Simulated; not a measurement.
Isolated molecules relaxed with PBE0-D4/def2-TZVP; ΔE leaves out vibrations. CBS: MP2 limit from def2 TZ/QZ plus the TZ coupled-cluster correction, frozen cores. Functionals use def2-TZVPP. B3LYP here is the variant with VWN-RPA as its local correlation; programs differ in this. Each species was taken in one conformer, which may not be the lowest.

Consider the redistribution: `[NH2][AlH][SiH](F)[SiH3]` + `O=C([SiH3])O[SiH3]` → `[NH2][AlH][C](=O)O[SiH3]` + `F[SiH]([SiH3])[SiH3]`.

`[NH2][AlH][SiH](F)[SiH3]`:

Z-matrix (Å, degrees):
```
Si
Al 1 2.462
Si 1 2.348 2 113.6
F 1 1.623 2 109.2 3 121.7
H 1 1.495 2 112.0 3 -120.4
N 2 1.765 1 116.2 3 -117.3
H 2 1.586 1 124.8 3 61.2
H 3 1.490 1 107.4 2 -61.2
H 3 1.489 1 111.0 2 56.9
H 3 1.488 1 112.6 2 179.0
H 6 1.008 2 125.5 1 179.2
H 6 1.008 2 124.3 1 -1.6
```

`O=C([SiH3])O[SiH3]`:

Z-matrix (Å, degrees):
```
Si
C 1 1.922
H 1 1.482 2 106.7
H 1 1.482 2 111.2 3 121.0
H 1 1.482 2 106.7 3 -118.0
O 2 1.340 1 116.0 3 -120.8
O 2 1.205 1 122.2 3 59.2
Si 6 1.701 2 117.0 1 180.0
H 8 1.479 6 110.5 2 62.0
H 8 1.480 6 102.6 2 -180.0
H 8 1.479 6 110.5 2 -62.0
```

`[NH2][AlH][C](=O)O[SiH3]`:

Cartesian coordinates in Å:
```
N -0.740 2.592 0.312
Al 0.550 1.653 1.049
C 0.666 -0.265 0.455
O 1.481 -1.064 0.851
O -0.264 -0.640 -0.456
Si -0.207 -2.254 -0.978
H -0.947 3.561 0.491
H -1.384 2.212 -0.365
H 1.550 2.261 2.103
H -1.332 -2.323 -1.941
H 1.069 -2.547 -1.668
H -0.442 -3.186 0.147
```

`F[SiH]([SiH3])[SiH3]`:

Cartesian coordinates in Å:
```
F 1.162 -1.169 -1.615
Si 0.702 -0.625 -0.167
Si 0.998 1.699 -0.079
Si -1.533 -1.222 0.214
H 1.575 -1.279 0.848
H 2.413 2.078 -0.335
H 0.609 2.160 1.282
H 0.125 2.368 -1.079
H -2.418 -0.572 -0.789
H -1.911 -0.741 1.571
H -1.722 -2.696 0.150
```

```csv
level,ΔE (kJ/mol),difference from CCSD(T)/CBS
PBE-D4,-11.8,1.6
B3LYP-D4,-13.6,-0.2
ωB97X-V,-13.6,-0.2
B2PLYP,-13.4,0.0
HF/def2-TZVPP,-9.9,3.5
MP2/def2-TZVPP,-14.4,-1.0
SCS-MP2/def2-TZVPP,-13.1,0.3
CCSD/def2-TZVPP,-13.2,0.2
SCS-MP2/def2-QZVPP,-13.1,0.3
CCSD/CBS(def2),-13.1,0.3
CCSD(T)/CBS,-13.4,0
```

Largest T1 diagnostic among the species: 0.016.

In def2-TZVPP, CCSD(T) changes the Hartree–Fock value by −3.6 kJ/mol (the triples alone add −0.3 kJ/mol) and MP2 changes it by −4.5 kJ/mol.

CCSD(T)/CBS has its own doubt, a few kJ/mol and more with outer-core shells, so smaller differences from it don't rank the levels.

Wall times of runs on species here (11 to 12 atoms): PBE-D4/def2-TZVPP single point (4 runs), 2 to 3.5 s each; PBE0-D4/def2-TZVPP single point (4 runs), 2.3 to 4.6 s each; wB97X-V/def2-TZVPP single point (4 runs), 6.5 to 12 s each; MP2/def2-QZVPP single point (4 runs), 16 to 34 s each; PBE0-D4/def2-TZVP vibrational analysis, 1.8 min; CCSD(T)/def2-TZVPP single point (4 runs), 80 s to 6.2 min each. They ran on 4 threads of Arm Neoverse V1 or Arm Neoverse V2. The hosts were shared, and the program was a development build.
